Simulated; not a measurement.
A set of 12 reactions (hydrolysis), with CCSD(T)/CBS values in kJ/mol:

```
                                                                                                     reaction      ΔE
                                                                           `Cl[Si]Br` + H₂O → `O[Si]Cl` + HBr   -15.3
                                            `[OH][Zr]([F])([F])[SeH]` + H₂O → `[OH][Zr]([OH])([F])[F]` + H₂Se   -26.2
                                                        `C[SiH2][NH][AlH2]` + H₂O → `O[SiH2][NH][AlH2]` + CH₄  -106.6
`[O]=[Re](=[O])(=[O])[O][Re](=[O])(=[O])=[O]` + H₂O → `[O]=[Re](=[O])(=[O])[OH]` + `[O]=[Re](=[O])(=[O])[OH]`    14.8
                                                             `[NH2][Zn][CH2]F` + H₂O → `[NH2][Zn][OH]` + `CF`   -72.5
                                                                  `[Cl][Ge][Br]` + H₂O → `[OH][Ge][Cl]` + HBr    35.5
                                                                      `C=CC(=C)CC` + H₂O → `C=CC(=C)O` + `CC`    29.2
                                                                            `BCC(C)C` + H₂O → `BCC(C)O` + CH₄    28.0
                                                     `[NH2][GeH]1[BH][O]1` + H₂O → `[OH][GeH]1[BH][O]1` + NH₃   -13.2
                                                                    `C#C[SiH2]CN` + H₂O → `NC[SiH2]O` + `C#C`   -51.6
                  `[SiH3][SiH2][GeH2][GeH2][GeH2][SiH3]` + H₂O → `O[SiH2][SiH3]` + `[SiH3][GeH2][GeH2][GeH3]`   -36.7
                                 `[O]=[W]([OH])([F])([Cl])[Cl]` + H₂O → `[O]=[W]([OH])([OH])([Cl])[Cl]` + H–F    10.4
```

Program: an electronic-structure code. Geometries: PBE0-D4/def2-TZVP. ΔE: electronic, gas phase. CCSD(T)/CBS is the MP2 limit (def2-TZVPP, def2-QZVPP) plus CCSD(T) − MP2 in def2-TZVPP, frozen cores. This one scheme is used for every species. Functionals use def2-TZVPP. def2 core potentials past Kr. For Br, Ge, Re, Se, W, Zr outer-core shells are correlated without core-valence functions, which leaves a few kJ/mol of doubt a bond. Scalar relativity is left out up to krypton. One conformer a species, not always the lowest.

Problem. Give the mean, mean absolute and largest difference (level minus CCSD(T)/CBS, kJ/mol) for: PBE-D4, PBE0-D4, ωB97X-V, PBE, r2SCAN, PBE0, HF/def2-TZVPP, MP2/def2-TZVPP, SCS-MP2/def2-TZVPP, CCSD/def2-TZVPP, HF/def2-QZVPP, MP2/def2-QZVPP, MP2/CBS(def2), CCSD/CBS(def2). (Best estimate.)

Solution. The calculation gave: 
```
             level   mean  mean absolute  largest
            PBE-D4    0.4            7.6    -18.0
           PBE0-D4    0.5            5.9    -14.1
           ωB97X-V   -7.1            8.7    -15.7
               PBE   -3.2            8.1    -25.5
            r2SCAN   -6.3            8.1    -22.7
              PBE0   -2.8            6.5    -20.9
     HF/def2-TZVPP  -14.1           16.7    -47.6
    MP2/def2-TZVPP    0.3            4.5     21.9
SCS-MP2/def2-TZVPP   -3.9            6.7     16.7
   CCSD/def2-TZVPP   -4.6            4.9    -10.1
     HF/def2-QZVPP  -14.3           17.1    -50.2
    MP2/def2-QZVPP    1.8            4.1     20.3
     MP2/CBS(def2)    3.1            4.5     18.0
    CCSD/CBS(def2)   -1.8            2.2     -6.2
```

The largest T1 diagnostic in the set is 0.025, for `[O]=[Re](=[O])(=[O])[O][Re](=[O])(=[O])=[O]` (customary mark 0.02).

CCSD(T)/CBS is a level of theory with its own doubt, and the functionals carry their triple-zeta basis error, so these figures describe this set and don't rank the functionals.

Wall times of runs on species here (2 to 20 atoms): PBE-D4/def2-TZVPP single point (34 runs), 0.2 to 7 s each on 2 to 6 threads, plus one NVIDIA H100 GPU for 4 of the runs; PBE0-D4/def2-TZVPP single point (34 runs), 0.15 to 9.6 s each on 2 to 6 threads, plus one NVIDIA H100 GPU for 4 of the runs; CCSD(T)/def2-QZVPP single point (12 runs), 0.75 s to 4.8 min each on 2 to 4 threads, plus one NVIDIA H100 GPU for one of the runs; MP2/def2-QZVPP single point (20 runs), 3.6 to 40 s each on 2 to 6 threads, plus one NVIDIA H100 GPU for 7 of the runs; PBE0-D4/def2-TZVP relaxation (34 runs), 0.76 s to 2.4 min each on 2 to 6 threads, plus one NVIDIA H100 GPU for 7 of the runs; PBE0-D4/def2-TZVP vibrational analysis (27 runs), 0.8 s to 4.3 min each on 2 to 4 threads, plus one NVIDIA H100 GPU for 3 of the runs. They ran on various AMD EPYC, Arm Neoverse and Intel Xeon processors (where recorded). Some hosts and some GPUs were shared, and the program was a development build.
